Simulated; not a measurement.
# H₂Te ··· OCS

The pair of H₂Te (SMILES [TeH2], atoms 1–3) and OCS (SMILES O=C=S, atoms 4–6), both closed shells, in one local arrangement (a lower one may exist), relaxed at PBE0-D4/def2-TZVP:

Te1  (0.302, -0.986, -1.595)
H2  (0.982, -0.292, -2.936)
H3  (-0.963, 0.078, -1.671)
O4  (-1.088, -0.346, 1.694)
C5  (-0.209, 0.322, 2.028)
S6  (0.976, 1.223, 2.480)
(Å)

Basis: def2-TZVPPD, with def2-QZVPPD for the basis limit; cores frozen in the correlated methods. Filled d shells of the heavier atoms are correlated. Core potentials replace the inner electrons of the atoms past krypton. The def2 sets are not built for correlating such inner shells, so the correlated values are less sure here. B3LYP uses VWN-RPA correlation. Extrapolation: Hartree–Fock as exp(−7.88 √X), correlation as X^−2.97. Interaction energies count from these two fragments, frozen as in the pair, with the counterpoise correction; negative means bound.

Question: What is the interaction energy by CCSD(T) at an estimated basis limit (MP2 extrapolated from triple and quadruple zeta, plus CCSD(T) − MP2 in triple zeta)? (To be estimated.)

Answer: The calculation gives: -1.40 kcal/mol. Hartree–Fock alone gives 0.52 kcal/mol at the basis limit, so without correlation the pair would not bind at this distance. It counts from the two fragments frozen as in the pair.

The same quantity by other methods in triple zeta, and each one's difference from that estimate:
| method | E_int (kcal/mol) | difference |
| --- | --- | --- |
| PBE-D4 | -1.65 | -0.25 |
| revPBE-D4 | -1.59 | -0.19 |
| BLYP-D4 | -1.65 | -0.25 |
| r2SCAN-D4 | -1.24 | 0.16 |
| B97M-V | -1.26 | 0.14 |
| PBE0-D4 | -1.55 | -0.15 |
| B3LYP-D4 | -1.70 | -0.29 |
| HSE06-D4 | -1.55 | -0.15 |
| wB97X-V | -1.32 | 0.08 |
| wB97M-V | -1.34 | 0.07 |
| B2PLYP | -0.44 | 0.96 |
| HF | 0.51 | 1.92 |
| MP2 | -1.47 | -0.06 |
| CCSD | -0.82 | 0.59 |
| CCSD(T) | -1.11 | 0.29 |
Differences are method less estimate.

Question: Which atoms make the shortest contact between the fragments?

Answer: H3 and O4, 3.39 Å apart.

Basis-set superposition shift (counterpoise-corrected less uncorrected): CCSD(T) 0.60; MP2 0.59; HF 0.02; PBE0-D4 0.02; wB97M-V 0.04 kcal/mol.

The T1 diagnostic stays at or below 0.021.

For scale, one of the runs: CCSD(T)/def2-TZVPPD, 221 basis functions, launched by `dft run in.yaml --threads 4 --pin off --events-out ev --progress --plain --max-ram 9574MiB`. The run took 28 s on 4 CPU threads of an Intel Xeon 6975P-C (shared host), with 4.1 GiB of host memory at its peak.
